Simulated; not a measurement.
Reactions of GaH$_{5}$OSi, SMILES `[SiH3][O][GaH2]`.

Program: an electronic-structure code. Geometries: PBE0-D4/def2-TZVP. ΔE: electronic, gas phase. CCSD(T)/CBS is the MP2 limit (def2-TZVPP, def2-QZVPP) plus CCSD(T) − MP2 in def2-TZVPP, frozen cores. This one scheme is used for every species. DFT in def2-TZVPP. B3LYP here is the variant with VWN-RPA as its local correlation; programs differ in this. def2 core potentials past Kr. For Ga, In, Sb outer-core shells are correlated without core-valence functions, which leaves a few kJ/mol of doubt a bond. Scalar relativity is left out up to krypton. Each species was taken in one conformer, which may not be the lowest. Close contacts that the SMILES don't draw, and that count in the energies: Ga···O 2.22 Å in `CO[CH2][AlH][GaH2]`.

```csv
reaction,CCSD(T)/CBS(def2) (eV)
`[SiH3][O][GaH2]` + `OC(F)[SiH3]` → `FC([SiH3])O[SiH3]` + `[OH][GaH2]`,0.19
`[SiH3][O][GaH2]` + `CO[CH2][AlH][CH3]` → `CO[CH2][AlH][GaH2]` + `CO[SiH3]`,?
`[SiH3][O][GaH2]` + `FCC(F)Cl` → `[F][GaH][O][SiH3]` + `CC(F)Cl`,-1.99
`[SiH3][O][GaH2]` + `O[PH][SbH2]` → `OP[SiH3]` + `[GaH2][O][SbH2]`,1.24
`[SiH3][O][GaH2]` + `O[CH2][ZnH]` → `[SiH3]O[CH2][ZnH]` + `[OH][GaH2]`,0.04
`[SiH3][O][GaH2]` + `C[O][In]([F])[SH]` → `[F][In]([SH])[O][SiH3]` + `C[O][GaH2]`,-0.04
`[SiH3][O][GaH2]` + `C[C@H]1N[Si@H]1C` → `C[Si@H]1N[C@@H]1[GaH2]` + `CO[SiH3]`,?
`[SiH3][O][GaH2]` + `CCB(S)O[SiH3]` → `[SiH3][O][GaH][SH]` + `CCBO[SiH3]`,-0.25
`[SiH3][O][GaH2]` + `N=C(N)[SiH2]N` → `[NH2][GaH][O][SiH3]` + `N=C(N)[SiH3]`,0.07
`[SiH3][O][GaH2]` + `[SiH3]N[SiH3]` → `[SiH3][N]([SiH3])[GaH2]` + `O[SiH3]`,?
```

(1) Fill in the missing values. (Estimate.)

Largest T1 diagnostic: 0.016, for `C[O][In]([F])[SH]`.

## Answers

(1) The calculation gave: `[SiH3][O][GaH2]` + `CO[CH2][AlH][CH3]` → `CO[CH2][AlH][GaH2]` + `CO[SiH3]`: +1.38 eV; `[SiH3][O][GaH2]` + `C[C@H]1N[Si@H]1C` → `C[Si@H]1N[C@@H]1[GaH2]` + `CO[SiH3]`: +1.53 eV; `[SiH3][O][GaH2]` + `[SiH3]N[SiH3]` → `[SiH3][N]([SiH3])[GaH2]` + `O[SiH3]`: +0.17 eV.

Wall-clock times of runs on species here (5 to 15 atoms): PBE0-D4/def2-TZVPP single point (29 runs), 1 to 13 s each on 2 to 4 threads, plus one NVIDIA H100 GPU for 3 of the runs; PBE0-D4/def2-TZVP vibrational analysis (24 runs), 22 s to 5.1 min each on 2 to 4 threads, plus one NVIDIA H100 GPU for 3 of the runs. They ran on various AMD EPYC, Arm Neoverse and Intel Xeon processors (where recorded). Some hosts and some GPUs were shared, so the times are rough. The program was a development build.
